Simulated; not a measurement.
The numbers below are computed, except where a source is named.
F3+, configuration [He] 2s2 2p1 3s1 (not the ground configuration).

Code: a radial shooting solver on a logarithmic mesh with Libxc functionals. Model: scalar-relativistic Kohn-Sham, PBEsol, spin-polarised, spherical densities, finite nucleus; open shells are filled with parallel spins first; Fermi nuclear charge, rms radius 2.8976 fm.

Energy parts (hartree):
part                      energy
total                  -93.31047
kinetic                 93.32630
electron-nucleus      -206.71737
Hartree                 27.71379
exchange-correlation    -7.63318

Orbitals (lengths in bohr, moments of r in powers of bohr; r(90%) holds 90 % of the orbital's charge):
1s up: occ. 1; eigenvalue (hartree) -27.96721; r(90%) 0.315; <r^4> 0.004571
1s down: occ. 1; eigenvalue (hartree) -27.90692; r(90%) 0.315; <r^4> 0.004524
2s up: occ. 1; eigenvalue (hartree) -3.86074; r(90%) 1.31; <r^4> 1.227
2s down: occ. 1; eigenvalue (hartree) -3.72219; r(90%) 1.32; <r^4> 1.277
2p up: occ. 1; eigenvalue (hartree) -3.22529; r(90%) 1.27; <r^4> 1.119
2p down: occ. 0; eigenvalue (hartree) -3.07438; r(90%) 1.29; <r^4> 1.188
3s up: occ. 1; eigenvalue (hartree) -1.17060; r(90%) 3.38; <r^4> 55.78
3p up: occ. 0; eigenvalue (hartree) -1.00816; r(90%) 3.56; <r^4> 67.61

The highest occupied level is 3s up at -31.854 eV. The configuration is held as typed, so some empty levels lie below it. Summed over all electrons, <r^2> = 8.664 bohr^2, which gives a Langevin (diamagnetic) susceptibility term of -6.86 x 10^-6 cm^3/mol. The electron density at the nucleus is 477.6 e/bohr^3 (large components only). The density falls to 0.001 e/bohr^3 at r = 3.48 bohr. Spin moment in Bohr magnetons: 2.

The calculation behind this needed 0.11 s (wall time) on one thread of Arm Neoverse N1. The host was shared with other jobs, which can slow a run.
